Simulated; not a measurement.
`C[SiH](Cl)[SeH]`, charge 0, multiplicity 1.

Problem. Give a relaxed structure at PBE0-D4/def2-TZVP. (An estimate is asked.)

Solution. Computed: 
Cartesian coordinates in Å:
```
C -0.1683 1.0001 -0.6357
Si 0.3404 -0.7139 -0.1400
Cl 2.3001 -0.6367 0.4956
Se -1.0229 -1.6010 1.4440
H -1.1906 0.9908 -1.0200
H -0.1239 1.6760 0.2207
H 0.5010 1.3821 -1.4102
H 0.2776 -1.6830 -1.2581
H -0.9133 -0.4142 2.3037
```
This is one stationary point; other conformers may exist.

Wall-clock time of a run on this molecule: PBE0-D4/def2-TZVP vibrational analysis, 85 s. It ran on 4 threads of Intel Xeon Platinum 8581C. Shared host; development build.
